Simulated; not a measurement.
The same ligand exchange along the group B, Al, Ga, In.

Computed with an electronic-structure code on PBE0-D4/def2-TZVP structures; ΔE is electronic, products minus reactants. CCSD(T)/CBS adds triple-zeta CCSD(T) − MP2 to the extrapolated MP2 energy (def2 sets, frozen cores). This one scheme is used for every species. Functionals use def2-TZVPP. B3LYP here is the variant with VWN-RPA as its local correlation; programs differ in this. Elements past krypton have def2 core potentials. For Ga, In outer-core shells are correlated without core-valence functions, which leaves a few kJ/mol of doubt a bond. Scalar relativity is left out up to krypton. One conformer a species, not always the lowest.

| reaction | PBE0-D4 (kcal/mol) | B3LYP-D4 (kcal/mol) | revPBE-D4 (kcal/mol) | CCSD(T)/CBS(def2) (kcal/mol) |
| --- | --- | --- | --- | --- |
| `N#CB(Cl)Cl` + H₂S → `SB(Cl)Cl` + `C#N` | -9.1 | -7.9 | -8.9 | -9.3 |
| `N#[C][Al]([Cl])[Cl]` + H₂S → `[SH][Al]([Cl])[Cl]` + `C#N` | -13.9 | -12.5 | -13.4 | -12.9 |
| `N#[C][Ga]([Cl])[Cl]` + H₂S → `[SH][Ga]([Cl])[Cl]` + `C#N` | -15.7 | -15.2 | -15.4 | -14.8 |
| `N#[C][In]([Cl])[Cl]` + H₂S → `[SH][In]([Cl])[Cl]` + `C#N` | -16.9 | -16.8 | -16.7 | -16.1 |

Largest T1 diagnostic: 0.014, for `C#N`.

Wall-clock times of runs on species here (3 to 5 atoms): revPBE-D4/def2-TZVPP single point (10 runs), 0.15 to 3 s each; PBE0-D4/def2-TZVP vibrational analysis (10 runs), 2.9 s to 2.3 min each. They ran on 2 to 4 threads of various AMD EPYC and Arm Neoverse processors (where recorded). Some hosts were shared, so the times are rough. The program was a development build.
